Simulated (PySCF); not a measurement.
**Po+: ionisation energy**

Po+ [Xe] 4f14 5d10 6s2 6p3 (4S) → Po(2+) [Xe] 4f14 5d10 6s2 6p2 (3P), as a difference of total energies. Calculation: PySCF 2.14, in aug-cc-pwCVTZ-DK3; the spin-free X2C one-electron Hamiltonian (Gaussian nucleus). Correlated levels: valence: [Xe] 4f14 5d10 frozen; valence and next inner shell: [Kr] 4d10 4f14 frozen. The calculations carry no spin-orbit coupling.

```json
{"method": "UHF", "ionisation energy (eV)": "17.476"}
{"method": "LDA", "ionisation energy (eV)": "18.056"}
{"method": "PBE", "ionisation energy (eV)": "17.838"}
{"method": "PBE0", "ionisation energy (eV)": "17.942"}
{"method": "r2SCAN", "ionisation energy (eV)": "18.073"}
{"method": "MP2 (valence)", "ionisation energy (eV)": "17.842"}
{"method": "SCS-MP2 (valence)", "ionisation energy (eV)": "17.731"}
{"method": "MP2 (valence and next inner shell)", "ionisation energy (eV)": "18.093"}
{"method": "SCS-MP2 (valence and next inner shell)", "ionisation energy (eV)": "17.901"}
```

Task: How much does correlation contribute at MP2 (valence and next inner shell)?

Result: 18.093 − (17.476) = 0.617 eV, measured against UHF.

Spin-orbit coupling is strong in these open shells (close to jj coupling). The scalar numbers leave it out and a first-order estimate fails, so it can dominate the gap to the real levels.

Errors of the correlated levels include the incompleteness of this basis and the frozen core.

For comparison: 19.3 ± 1.7 eV (semi-empirical (NIST evaluation); NIST Atomic Spectra Database, ionization energies).
